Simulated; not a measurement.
Problem. Cm LVII, 40 electrons, occupied as [Kr] 4d4. All-electron calculation, scalar-relativistic Kohn-Sham, PBEsol, spin-polarised, spherical densities, finite nucleus; open shells are filled with parallel spins first (spin-orbit coupling, left out, can overturn this in heavy ions); Fermi nuclear charge, rms radius 5.8153 fm. Program: a radial shooting solver on a logarithmic mesh with Libxc functionals. Some entries of the table are withheld. Estimate them.

| orbital | occ. | eigenvalue (eV) | <r> (bohr) |
|---|---|---|---|
| 1s up | 1 | -131735.2 | 0.01281 |
| 1s down | 1 | -131735.0 | 0.01281 |
| 2s up | 1 | -27531.99 | 0.05370 |
| 2s down | 1 | -27525.57 | 0.05369 |
| 2p up | 3 | -23093.29 | 0.05062 |
| 2p down | 3 | -23087.64 | 0.05061 |
| 3s up | 1 | -9236.868 | 0.1373 |
| 3s down | 1 | -9233.161 | 0.1373 |
| 3p up | 3 | -8006.615 | 0.1418 |
| 3p down | 3 | -8002.512 | 0.1418 |
| 3d up | 5 | (1) | 0.1288 |
| 3d down | 5 | (2) | 0.1288 |
| 4s up | 1 | -4281.727 | 0.2765 |
| 4s down | 1 | -4265.816 | 0.2766 |
| 4p up | 3 | (3) | (4) |
| 4p down | 3 | (5) | (6) |
| 4d up | 4 | -3447.349 | 0.2895 |
| 4d down | 0 | -3431.628 | 0.2897 |

Solution. 
(1) 3d up eigenvalue (eV): -7035.052
(2) 3d down eigenvalue (eV): -7029.306
(3) 4p up eigenvalue (eV): -3833.193
(4) 4p up <r> (bohr): 0.2915
(5) 4p down eigenvalue (eV): -3817.564
(6) 4p down <r> (bohr): 0.2916

The run behind this took 0.19 s of wall time on one thread (processor not recorded).
